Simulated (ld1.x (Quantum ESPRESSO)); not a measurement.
# An odd input for ld1.x (Quantum ESPRESSO) 7.5 (Th (Z = 90))

Command:

```bash
ld1.x < Th.in > Th.out
```

Input:

```
&input
   title='Th', zed=90., rel=1, dft='PBE', iswitch=3, dx=0.05,
   config='[Rn] 5f0 6d2 7s2 7p0',
   nld=4, rlderiv=4.25, eminld=-5.0, emaxld=5.0, deld=0.02
 /
 &inputp
   pseudotype=3, lpaw=.true., tm=.true., lloc=-1, rcloc=3.15,
   nlcc=.true., new_core_ps=.true.,
   which_augfun='BG', rmatch_augfun=1.55,
   file_pseudopw='Th.UPF', file_wfcaegen='ae.wfc', file_wfcncgen='nc.wfc', file_beta='beta', file_chi='chi', file_wfcusgen='us.wfc'
 /
8
6S  1  0   2.00   0.00  1.95  2.10  0.0
7S  2  0   2.00   0.00  1.95  2.10  0.0
6P  2  1   6.00   0.00  3.50  3.90  0.0
7P  3  1   0.00   0.00  3.50  3.90  0.0
6D  3  2   2.00   0.00  2.60  2.80  0.0
6D  3  2   0.00   1.85  2.60  2.80  0.0
5F  4  3   0.00   0.00  1.90  2.15  0.0
5F  4  3   0.00   1.20  1.90  2.15  0.0
 &test
   configts(1)='5f0 6s2 6p6 6d2 7s2 7p0'
 /
```

Output (end):

```
     s(1S/1S) =  1.000000  <r> =   0.0141  <r2> =    0.0003  r(max) =   0.0082
     s(2S/2S) =  1.000000  <r> =   0.0592  <r2> =    0.0042  r(max) =   0.0498
     s(2P/2P) =  1.000000  <r> =   0.0549  <r2> =    0.0037  r(max) =   0.0429
     s(3S/3S) =  1.000000  <r> =   0.1527  <r2> =    0.0267  r(max) =   0.1423
     s(3P/3P) =  1.000000  <r> =   0.1565  <r2> =    0.0284  r(max) =   0.1423
     s(4S/4S) =  1.000000  <r> =   0.3316  <r2> =    0.1240  r(max) =   0.3167
     s(4P/4P) =  1.000000  <r> =   0.3565  <r2> =    0.1442  r(max) =   0.3329
     s(3D/3D) =  1.000000  <r> =   0.1422  <r2> =    0.0236  r(max) =   0.1165
     s(5S/5S) =  1.000000  <r> =   0.6972  <r2> =    0.5430  r(max) =   0.6704
     s(5P/5P) =  1.000000  <r> =   0.7848  <r2> =    0.6909  r(max) =   0.7410
     s(4D/4D) =  1.000000  <r> =   0.3707  <r2> =    0.1581  r(max) =   0.3329
     s(6S/6S) =  1.000000  <r> =   1.5340  <r2> =    2.6261  r(max) =   1.4193
     s(5D/5D) =  1.000000  <r> =   0.9287  <r2> =    0.9793  r(max) =   0.8189
     s(4F/4F) =  1.000000  <r> =   0.3702  <r2> =    0.1610  r(max) =   0.3013
     s(6P/6P) =  1.000000  <r> =   1.8774  <r2> =    3.9619  r(max) =   1.6490
     s(5F/5F) =  1.000000  <r> =   1.6010  <r2> =    3.2187  r(max) =   1.1621
     s(6D/6D) =  1.000000  <r> =   3.1494  <r2> =   11.7332  r(max) =   2.4601
     s(7S/7S) =  1.000000  <r> =   4.0654  <r2> =   18.6529  r(max) =   3.4910
     s(7P/7P) =  1.000000  <r> =   5.9859  <r2> =   41.1001  r(max) =   4.9540

     ------------------------ End of All-electron run ------------------------

     --------------------- Generating PAW atomic setup --------------------

      Generating local potential from pseudized AE potential:
      Matching radius rcloc =   3.1500

      Local pseudo, rcloc= 3.005 Estimated cut-off energy=     2.76 Ry

      Computing core charge for nlcc:

       r > 1.28 : true rho core
      Core charge pseudized with two Bessel functions
      Integrated core pseudo-charge :  23.97
      Wfc-us  6P rcutus= 4.056  Estimated cut-off energy=     5.55 Ry
      Wfc-us  7P rcutus= 4.056  Estimated cut-off energy=     4.32 Ry
      Wfc-us  5F rcutus= 2.226  Estimated cut-off energy=    32.15 Ry
      Wfc-us  5F rcutus= 2.226  Estimated cut-off energy=    54.06 Ry

 %%%%%%%%%%%%%%%%%%%%%%%%%%%%%%%%%%%%%%%%%%%%%%%%%%%%%%%%%%%%%%%%%%%%%%%%%%%%%%
     Error in routine invmat (1):
     error in DGETRF
 %%%%%%%%%%%%%%%%%%%%%%%%%%%%%%%%%%%%%%%%%%%%%%%%%%%%%%%%%%%%%%%%%%%%%%%%%%%%%%

     stopping ...
```

Question: This input was made by a single change from one that runs to its end. What was changed?

Answer: The change: mesh step dx=0.05. The program stops during the generation: "invmat: error in DGETRF".

Cost: of two timed runs behind this (1 unconverged or failed), the shorter lasted 0.06 s of wall time and the longer 2.8 s, on one thread (processor not recorded).
